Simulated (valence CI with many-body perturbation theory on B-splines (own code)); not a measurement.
## Energy levels of Sg CII

Method: valence CI with perturbative core correlation (CI+MBPT): three valence electrons over a frozen Dirac-Fock core [He], radial functions for each j: 11 s, 11 p, 10 d, 8 f, 5 g, 2 h, with the one-electron correlation potential Σ1, the two-electron term Σ2, the three-electron term Σ3, Breit, model QED; selected CI, second order for the rest, scaled by the run's own slope (own B-spline code, finite nucleus).

No measured spectrum was set against this ion. As an estimate, large intervals hold to a few tenths of a per cent, small ones and those within an open d or f shell to about a per cent.

Levels 91 to 135 of 195, with energies above the lowest level, (2s^2 2p1/2) J=1/2. "Leading %" is the weight of the configuration and term that name the level; weights of strongly mixed levels are sums over their largest components and can fall short, so below about 35 % the name and the second component can differ from the true leading terms, or belong to a minority configuration. In the jj column 3d3/2^4 stands for four electrons in 3d with j = 3/2. Lifetimes count E1, E2, E3, M1 and M2 decay at the calculated energies, and are blank where another channel may lead or the interval is too uncertain; long ones can be off by a factor of two.

```
No.  Configuration  Term    J  E (eV)  Leading %                 Leading jj  Lifetime      g
 91         2s2p4f    ⁴F  7/2   37060         25     2s 2p1/2 4f7/2 (100 %)    646 as  1.135
 92         2s2p4f    ²G  9/2   37100         44     2s 2p1/2 4f7/2 (100 %)    648 as  1.146
 93         2s2p4f    ²F  7/2   37101         31     2s 2p1/2 4f7/2 (100 %)    646 as  1.122
 94         2s2p4f    ²D  5/2   37103         42     2s 2p1/2 4f7/2 (100 %)    643 as  1.099
 95          2p²4p   ²P°  3/2   37237         37       2p1/2^2 4p3/2 (98 %)   1.09 fs  1.315
 96          2p²4d    ²D  3/2   37261         44       2p1/2^2 4d3/2 (98 %)    950 as  0.780
 97          2p²4d    ²D  5/2   37498         38       2p1/2^2 4d5/2 (98 %)    342 as  1.182
 98          2p²4f   ²F°  5/2   37505         43       2p1/2^2 4f5/2 (98 %)    616 as  0.839
 99          2p²4f   ²F°  7/2   37613         39       2p1/2^2 4f7/2 (98 %)    643 as  1.126
100         2s2p3p    ⁴D  7/2   37816        100     2s 2p3/2 3p3/2 (100 %)   9.18 fs  1.363
101         2s2p3p    ²P  3/2   37836         55     2s 2p3/2 3p3/2 (100 %)    817 as  1.431
102         2s2p3p    ⁴P  5/2   37867         54     2s 2p3/2 3p3/2 (100 %)    916 as  1.354
103         2s2p3p    ²S  1/2   37877         47     2s 2p3/2 3p3/2 (100 %)    498 as  1.276
104         2s2p3d   ⁴D°  5/2   37927         43     2s 2p3/2 3d3/2 (100 %)    117 as  1.175
105         2s2p3d   ²F°  7/2   37936         50     2s 2p3/2 3d3/2 (100 %)    122 as  1.141
106         2s2p3d   ⁴D°  3/2   37939         43     2s 2p3/2 3d3/2 (100 %)    109 as  1.266
107         2s2p3d   ⁴P°  1/2   37953         80     2s 2p3/2 3d3/2 (100 %)    120 as  2.028
108         2s2p3p    ²D  5/2   37983         70     2s 2p3/2 3p3/2 (100 %)    643 as  1.231
109         2s2p3p    ²P  3/2   38016         56     2s 2p3/2 3p3/2 (100 %)    696 as  1.203
110         2s2p3p    ²S  1/2   38024         58     2s 2p3/2 3p3/2 (100 %)   1.43 fs  1.689
111         2s2p3d   ²D°  3/2   38083         61      2s 2p3/2 3d3/2 (99 %)    104 as  0.870
112         2s2p3d   ²F°  5/2   38087         67     2s 2p3/2 3d3/2 (100 %)    113 as  0.897
113         2s2p3d   ²P°  1/2   38105         72     2s 2p3/2 3d3/2 (100 %)    103 as  0.593
114          2p²3p   ⁴D°  5/2   38303         50  2p1/2 2p3/2 3p3/2 (100 %)    548 as  1.380
115          2p²3p   ²P°  1/2   38307         38  2p1/2 2p3/2 3p3/2 (100 %)    564 as  1.531
116          2p²3p   ²F°  7/2   38310         66   2p1/2 2p3/2 3p3/2 (99 %)    591 as  1.173
117          2p²3p   ²D°  3/2   38310         52   2p1/2 2p3/2 3p3/2 (99 %)    601 as  1.044
118          2p²3p   ⁴S°  3/2   38357         36  2p1/2 2p3/2 3p3/2 (100 %)    541 as  1.413
119          2p²3p   ²D°  5/2   38362         67   2p1/2 2p3/2 3p3/2 (99 %)    568 as  1.131
120          2p²3d    ⁴F  5/2   38392         48  2p1/2 2p3/2 3d3/2 (100 %)    690 as  0.912
121          2p²3d    ⁴F  3/2   38396         43  2p1/2 2p3/2 3d3/2 (100 %)    286 as  0.906
122          2p²3d    ²G  7/2   38405         58  2p1/2 2p3/2 3d3/2 (100 %)    994 as  0.948
123          2p²3p   ²P°  1/2   38408         87   2p1/2 2p3/2 3p3/2 (99 %)    562 as  0.543
124          2p²3d    ⁴D  1/2   38412         75  2p1/2 2p3/2 3d3/2 (100 %)    384 as  0.331
125          2p²3d    ²D  5/2   38427         39  2p1/2 2p3/2 3d3/2 (100 %)   90.8 as  1.083
126          2p²3d    ²D  3/2   38433         48  2p1/2 2p3/2 3d3/2 (100 %)   95.0 as  1.050
127         2s2p3d   ⁴F°  9/2   38444        100     2s 2p3/2 3d5/2 (100 %)    143 fs  1.276
128          2p²3d    ²P  1/2   38452         40  2p1/2 2p3/2 3d3/2 (100 %)   94.3 as  1.391
129         2s2p3d   ²D°  5/2   38485         41      2s 2p3/2 3d5/2 (99 %)    159 as  1.277
130         2s2p3d   ⁴D°  7/2   38489         57     2s 2p3/2 3d5/2 (100 %)    105 as  1.259
131         2s2p3d   ²D°  3/2   38506         39      2s 2p3/2 3d5/2 (99 %)    162 as  1.163
132         2s2p3d   ²P°  1/2   38537         80      2s 2p3/2 3d5/2 (99 %)    130 as  0.828
133         2s2p3d   ²F°  7/2   38618         72     2s 2p3/2 3d5/2 (100 %)    367 as  1.150
134         2s2p3d   ²D°  5/2   38642         62     2s 2p3/2 3d5/2 (100 %)   93.9 as  1.131
135         2s2p3d   ²P°  3/2   38649         69     2s 2p3/2 3d5/2 (100 %)    134 as  1.236
```

The run behind this took 1.8 min of wall time on one thread of Intel Xeon Platinum 8259CL (Skylake/Cascade Lake). The host was shared, so the time is rough.
